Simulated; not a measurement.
Results of a calculation; reference values are marked as such.
Neutral rutherfordium, 104 electrons, occupied as [Rn] 5f14 6d2.5 7s1.5 (fractional occupations, a model configuration).

Code: a radial shooting solver on a logarithmic mesh with Libxc functionals. Model: Dirac Kohn-Sham, PBEsol, spin-unpolarised, spherical densities, finite nucleus; open shells are shared between the two j in proportion to 2j + 1; Fermi nuclear charge, rms radius 5.95 fm (estimated from 0.836 A^(1/3) + 0.57 fm).

Energy parts (hartree):
| part | energy |
|---|---|
| total | -38704.0276 |
| kinetic | 51334.6028 |
| electron-nucleus | -103594.2163 |
| Hartree | 14152.3403 |
| exchange-correlation | -596.7543 |

Orbitals (lengths in bohr, moments of r in powers of bohr; r(90%) holds 90 % of the orbital's charge):
orbital  occ.  eigenvalue (hartree)       <r^4>  r(90%)  small-component weight
1s1/2       2             -5772.313   9.903e-08  0.0212                1.71e-01
2s1/2       2             -1132.451  0.00001251  0.0741                4.13e-02
2p1/2       2             -1099.136   6.797e-06  0.0632                4.17e-02
2p3/2       4             -834.9854  0.00001646  0.0792                3.32e-02
3s1/2       2             -296.6063   0.0004455   0.180                1.44e-02
3p1/2       2             -280.7800   0.0003666   0.172                1.44e-02
3p3/2       4             -218.0092   0.0006950   0.202                1.19e-02
3d3/2       4             -193.1423   0.0004256   0.179                1.18e-02
3d5/2       6             -181.4777   0.0005052   0.187                1.12e-02
4s1/2       2             -80.77251    0.008550   0.375                5.48e-03
4p1/2       2             -73.26083    0.008399   0.374                5.40e-03
4p3/2       4             -55.92062     0.01470   0.429                4.42e-03
4d3/2       4             -44.11409     0.01440   0.429                4.20e-03
4d5/2       6             -41.11331     0.01661   0.445                3.98e-03
4f5/2       6             -25.55454     0.01470   0.433                3.63e-03
4f7/2       8             -24.70179     0.01572   0.440                3.54e-03
5s1/2       2             -19.10570      0.1336   0.741                1.97e-03
5p1/2       2             -15.90903      0.1511   0.765                1.86e-03
5p3/2       4             -11.25167      0.2688   0.884                1.48e-03
5d3/2       4              -6.58202      0.3953   0.975                1.24e-03
5d5/2       6              -5.90189      0.4659    1.02                1.16e-03
6s1/2       2              -2.80076       3.094    1.63                4.91e-04
6p1/2       2              -1.80567       4.804    1.82                4.01e-04
6p3/2       4              -1.05662       11.16    2.25                2.65e-04
5f5/2       6              -0.67691       2.214    1.46                6.91e-04
5f7/2       8              -0.56728       2.626    1.52                6.55e-04
7s1/2     1.5              -0.21242       244.2    4.87                5.27e-05
6d3/2       1              -0.09523       176.1    4.38                8.79e-05
6d5/2     1.5              -0.06389       311.1    5.02                6.91e-05

The highest occupied level is 6d5/2 at -1.739 eV. The electron density at the nucleus is 1.716e+07 e/bohr^3.

The calculation behind this took 0.17 s of wall time on one thread (processor not recorded).
